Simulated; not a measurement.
Excited configurations of Md III: one electron is placed in a higher orbital outside [Rn] 5f12. The ground configuration is [Rn] 5f13. Method: Dirac Kohn-Sham, PBE, spin-unpolarised, spherical densities, point nucleus; open shells fill j = l - 1/2 first; computed with a radial shooting solver on a logarithmic mesh with Libxc functionals. Excitation = E - E(ground); binding = E(ion) - E, where the ion is the core of charge +3; n* = 3/sqrt(2 binding) in atomic units, and the quantum defect is n - n*.

| outer orbital | excitation (eV) | binding (eV) | n* | quantum defect | eigenvalue (eV) | <r> (bohr) |
|---|---|---|---|---|---|---|
| 6d3/2 | 7.035 | 19.529 | 2.504 | 3.496 | -14.998 | 2.441 |
| 6f5/2 | 18.695 | 7.870 | 3.945 | 2.055 | -6.238 | 5.787 |
| 7s1/2 | 5.244 | 21.320 | 2.397 | 4.603 | -17.795 | 3.068 |
| 7p1/2 | 10.078 | 16.487 | 2.725 | 4.275 | -13.573 | 3.617 |
| 7d3/2 | 17.140 | 9.425 | 3.604 | 3.396 | -7.847 | 5.777 |
| 7f5/2 | 21.311 | 5.254 | 4.828 | 2.172 | -4.351 | 9.932 |

The Delta-SCF ionisation energy is 26.565 eV (NIST Atomic Spectra Database: 24.3 eV, semi-empirical). Self-interaction in the functional shifts the binding energies and quantum defects, so they are the method's values and not measured ones. Spin polarisation and multiplet splitting are left out, so open shells lie too high by an amount that depends on their filling.

Beside tabulated values, note that spin-unpolarised runs miss the spin-polarisation part of the exchange energy of open shells.

Time and hardware: 8 timed runs behind this needed 0.28 to 0.33 s of wall time each (median 0.3 s), on one thread (processor not recorded).
